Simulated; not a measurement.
Spin states of [tin monoxide]+, started from a rough parent molecule geometry. Each multiplicity (2, 4) was relaxed separately, from its own PBE0/def2-TZVP with def2 ECPs geometry; that of the doublet:

```xyz
2

Sn     0.9856     0.0016    -0.0234
O     -0.9856    -0.0016     0.0234
```

Charge 1. Energies are electronic, without zero-point terms. Only these multiplicities were tried. The multiplicity alone is fixed; the spatial state is the one that the search reached.

Give the order of the spin states from frozen-core CCSD(T)/def2-TZVP with def2 ECPs (unrestricted).

Doublet < quartet. The doublet lies lowest; the quartet follows 62.7 kcal/mol above it.

```tsv
state	ΔE (kcal/mol)	<S²> of the reference	point group	bonding	Hessian
doublet	0.0	0.76	C∞v	same bonds	minimum
quartet	62.7	3.78	C∞v	Sn–O bond broken (loose complex)	minimum
```

- doublet: Distances (Å): Sn1–O2 1.973.
- quartet: Distances (Å): Sn1–O2 2.716.

Frozen orbitals beyond the core potentials: 5. Spin–orbit coupling is left out, which matters for heavy atoms.
